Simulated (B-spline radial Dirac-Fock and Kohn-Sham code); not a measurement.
The computed values come from a B-spline atomic structure program: ΔSCF Dirac-Fock with Breit, self-energy and vacuum polarisation, finite nucleus, configuration average. Correlation energy is missing from these numbers.

Q: Identify the element and charge state from the binding energies below (tabulated ground configuration; the least bound level is included).

```csv
level,binding energy (eV)
1s,177621.7
2p3/2,29546.2
3p3/2,11027.5
3d5/2,9945.1
4s,6483.1
4p1/2,6255.7
4d,5133.4
```

A: Hs⁷⁰⁺: Z = 108 with 38 electrons, [Kr] 4d2. The hydrogen-like estimate √(E/Ry) = 114.3 for the K level lies 6.3 above Z (screening lowers it, relativity raises it); the outermost level, at 5133.4 eV, fixes the charge.

Q: Identify the element and charge state from the binding energies below (tabulated ground configuration; the least bound level is included).

| level | binding energy (eV) |
| --- | --- |
| 2s | 26153.2 |
| 3s | 7930.1 |
| 3d3/2 | 5815.2 |
| 4s | 3163.7 |
| 4p1/2 | 2982.3 |
| 4d5/2 | 2314.7 |
| 4f | 1950.0 |

A: Cm⁴¹⁺: Z = 96 with 55 electrons, [Kr] 4d10 4f9.

Q: Identify the element and charge state from the binding energies below (tabulated ground configuration; the least bound level is included).

```
level  binding energy (eV)
    K             117443.1
   L1              27807.6
   L2              27117.8
   L3              23621.7
   M1              11340.0
```

A: Th⁷⁸⁺: Z = 90 with 12 electrons, [Ne] 3s2. The hydrogen-like estimate √(E/Ry) = 92.9 for the K level lies 2.9 above Z (screening lowers it, relativity raises it); the outermost level, at 11340.0 eV, fixes the charge.
